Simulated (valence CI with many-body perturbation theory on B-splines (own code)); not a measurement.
# Ladder of approximations for Lr89+

Calculated by valence CI with perturbative core correlation (CI+MBPT): four valence electrons over a frozen Dirac-Fock core [Ne], radial functions for each j: 11 s, 11 p, 9 d, 7 f, 5 g, 2 h, 1 i, with the one-electron correlation potential Σ1 (screened to all orders), the two-electron term Σ2, the three-electron term Σ3, Breit, model QED; selected single and double excitations, second order for the rest (own B-spline code, finite nucleus).

No measured spectrum was set against this ion. As an estimate, large intervals hold to a few tenths of a per cent, small ones and those within an open d or f shell to about a per cent.

Each rung adds one term. CI alone is the Dirac-Coulomb CI over the frozen core; QED comes last and gives the full result, which names the levels. Energies are above (3s^2 3p1/2^2) J=0 on the same rung, in Ry.

Levels are named by their leading jj configuration (3d3/2^4 stands for four electrons in 3d with j = 3/2), which in mixed levels can hold well under half, so a name can repeat and another be missing. Letters in brackets count levels of one name in rising energy.

```csv
Level,CI alone,Σ1,Σ2,Σ3,Breit,QED,Full
(3s^2 3p1/2 3p3/2) J=1,138.64,+0.040,+0.028,0.000,-1.580,+0.015,137.14
(3s^2 3p1/2 3p3/2) J=2,139.66,+0.040,+0.025,-0.002,-1.690,+0.014,138.05
(3s 3p1/2^2 3p3/2) J=2,160.61,+0.009,+0.016,+0.005,-0.604,-1.024,159.01
(3s 3p1/2^2 3p3/2) J=1,163.00,+0.010,+0.001,0.000,-0.839,-0.802,161.37
(3s^2 3p1/2 3d3/2) J=2,163.81,+0.012,+0.005,-0.010,-1.715,-0.331,161.77
(3s^2 3p1/2 3d3/2) J=1,169.74,+0.012,-0.061,-0.017,-1.261,-0.559,167.86
(3s 3p1/2^2 3d3/2) J=1,186.12,-0.018,-0.012,-0.007,-0.481,-1.373,184.23
(3s 3p1/2^2 3d3/2) J=2,187.12,-0.018,-0.015,-0.010,-0.572,-1.372,185.13
(3s^2 3p1/2 3d5/2) J=2,193.80,+0.039,-0.017,-0.016,-2.142,-0.246,191.42
(3s^2 3p1/2 3d5/2) J=3,194.27,+0.039,-0.010,-0.018,-2.327,-0.241,191.72
(3s 3p1/2^2 3d5/2) J=3,215.87,+0.008,-0.029,-0.013,-1.159,-1.312,213.36
(3s 3p1/2^2 3d5/2) J=2,217.48,+0.008,-0.031,-0.018,-1.074,-1.314,215.05
(3s^2 3p3/2^2) J=2,279.21,+0.080,+0.052,-0.003,-3.146,+0.018,276.21
(3s^2 3p3/2^2) J=0,281.36,+0.080,+0.048,-0.005,-3.012,+0.016,278.48
(3s 3p1/2 3p3/2^2) J=2 [a],297.76,+0.049,+0.060,+0.005,-2.140,-0.992,294.74
(3s 3p1/2 3p3/2^2) J=3,300.24,+0.049,+0.044,+0.003,-2.346,-1.002,296.99
(3s 3p1/2 3p3/2^2) J=0,300.72,+0.050,+0.055,+0.001,-2.195,-0.857,297.78
(3s 3p1/2 3p3/2^2) J=2 [b],302.36,+0.050,+0.029,-0.002,-2.604,-0.720,299.11
(3s 3p1/2 3p3/2^2) J=1 [a],302.67,+0.050,+0.030,-0.001,-2.455,-0.776,299.52
(3s 3p1/2 3p3/2^2) J=1 [b],304.39,+0.049,+0.004,-0.001,-2.068,-1.040,301.33
(3s^2 3p3/2 3d3/2) J=3,306.87,+0.052,+0.002,-0.015,-3.280,-0.335,303.29
(3s^2 3p3/2 3d3/2) J=0,307.96,+0.052,-0.013,-0.013,-2.804,-0.487,304.70
(3s^2 3p3/2 3d3/2) J=1,308.07,+0.051,-0.023,-0.012,-2.784,-0.573,304.73
(3s^2 3p3/2 3d3/2) J=2,308.35,+0.051,-0.032,-0.012,-2.714,-0.674,304.97
(3s 3p1/2 3p3/2 3d3/2) J=2 [a],321.57,+0.021,+0.045,-0.001,-2.050,-1.392,318.19
(3s 3p1/2 3p3/2 3d3/2) J=0,321.97,+0.021,+0.048,-0.002,-1.952,-1.369,318.72
(3s 3p1/2 3p3/2 3d3/2) J=1 [a],322.32,+0.021,+0.040,-0.004,-2.076,-1.360,318.94
(3s 3p1/2 3p3/2 3d3/2) J=3 [a],323.19,+0.022,+0.037,-0.004,-2.290,-1.358,319.59
(3s 3p1/2 3p3/2 3d3/2) J=4,325.38,+0.022,+0.028,-0.007,-2.495,-1.357,321.57
(3s 3p1/2 3p3/2 3d3/2) J=2 [b],325.05,+0.020,+0.004,0.000,-1.657,-1.695,321.73
(3s 3p1/2 3p3/2 3d3/2) J=2 [c],326.50,+0.022,+0.008,-0.007,-2.392,-1.230,322.90
```

The middle columns are the shifts that each term adds.

Question: How does the ionisation energy move along the ladder, and which term matters most?

Answer: CI alone 15389, + Σ1 15390, + Σ2 15391, + Σ3 15390, + Breit 15353, + QED 15349 eV. The largest step is Breit, -38 eV. NIST lists 15300 ± 300 eV (theoretical).

Timing: the run behind this needed 2.9 min of wall time on one thread of Arm Neoverse V2. The host was shared, so the time is rough.
